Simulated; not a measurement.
System: CH4BO3 (charge -1, singlet). It need not be the lowest isomer of its formula. Whether it binds its extra electron was not tested at this geometry. 
Structure (B3LYP-D3(BJ)/def2-TZVP minimum search):
```
O
C 1 1.3982
H 2 1.0951 1 110.63
H 2 1.1017 3 108.87 1 121.76
H 2 1.1017 3 108.87 4 116.48
B 1 1.4393 2 116.54 3 0.00
O 6 1.2932 1 126.72 2 0.00
O 6 1.4384 7 125.59 3 180.00
H 8 0.9616 6 103.51 7 0.00
```
Charge -1, spin multiplicity 1.

Total electronic energies in hartree. Valence correlation only, unless marked. No spin-orbit coupling. No relativistic terms. CBS(X,Y): correlation extrapolated as X^-3; Hartree-Fock from the larger set.

```csv
level,program,energy (Eh)
RI-HF/cc-pVTZ,unnamed code,-289.72452
revPBE-D3(BJ)/def2-TZVPD,unnamed code + dftd3,-291.24884
r2SCAN-D3(BJ)/def2-TZVPD,unnamed code + dftd3,-291.18315
B3LYP-D4/def2-TZVPD,unnamed code + dftd4,-291.35399
PBE0/6-31G*,unnamed code,-290.85103
PBE0-D3(BJ)/def2-TZVP,unnamed code + dftd3,-291.00460
HSE06-D3(BJ)/def2-TZVPD,unnamed code + dftd3,-290.99553
HSE06-D4/def2-TZVPD,unnamed code + dftd4,-290.99707
HSE06/def2-TZVPD,unnamed code,-290.99261
wB97X-V/def2-TZVPD,unnamed code,-291.23708
B2GP-PLYP-D3(BJ)/def2-TZVPD,unnamed code + dftd3,-291.07925
B2GP-PLYP-D4/def2-TZVPD,unnamed code + dftd4,-291.07901
RPA@PBE/cc-pVQZ,unnamed code,-291.37630
MP2/STO-3G,unnamed code,-285.80693
"MP2/CBS(aug-cc-pVTZ,aug-cc-pVQZ)",unnamed code,-290.8936
RI-MP2/aug-cc-pVQZ,unnamed code,-290.84532
SCS-MP2/6-31G*,unnamed code,-290.32101
SCS-MP2/aug-cc-pVQZ,unnamed code,-290.83255
CCSD/6-31G,unnamed code,-290.01362
CCSD/cc-pVQZ,unnamed code,-290.83466
CCSD/cc-pV5Z,unnamed code,-290.86538
CCSD(T) with core electrons/cc-pwCVTZ,unnamed code,-291.05377
"CCSD(T)/CBS(aug-cc-pVTZ,aug-cc-pVQZ)",unnamed code,-290.9357
```

Totals of different functionals don't rank their quality; only differences between species are comparable.
